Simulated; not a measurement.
Species: Lr3+. Configuration: [Rn] 5f14. All-electron calculation, scalar-relativistic Kohn-Sham, exchange-only LDA, spin-polarised, spherical densities, point nucleus. Program: a radial shooting solver on a logarithmic mesh with Libxc functionals.

Radial electron density D(r) = 4 pi r^2 rho(r):

```
   r/bohr * D(r) (the largest magnitude, 209, reaches the edge; | marks zero)
 0.001012 |          *
 0.001361 |              *
 0.001815 |                   *
 0.002421 |                         *
 0.003255 |                               *
 0.004342 |                                     *
 0.005837 |                                        *
 0.007785 |                                       *
  0.01047 |                                     *
  0.01396 |                                  *
  0.01877 |                                     *
  0.02503 |                                              *
  0.03339 |                                                      *
  0.04489 |                                                   *
  0.05987 |                                           *
   0.0805 |                                                *
   0.1074 |                                                     *
   0.1444 |                                        *
   0.1925 |                                    *
   0.2589 |                                        *
   0.3452 |                        *
   0.4605 |              *
   0.6191 |              *
   0.8257 |         *
     1.11 |     *
    1.481 |  *
    1.991 |*
    2.655 *
     3.57 *
    4.761 *
```

D(r) has 5 maxima, at r = 0.00663, 0.0356, 0.102, 0.243, 0.558 bohr, and minima at 0.0143, 0.0633, 0.176, 0.491 bohr, inside which lie 1.81, 10.70, 30.33, 63.44 electrons.

Cost: the run behind this took 0.41 s of wall time on one thread (processor not recorded).
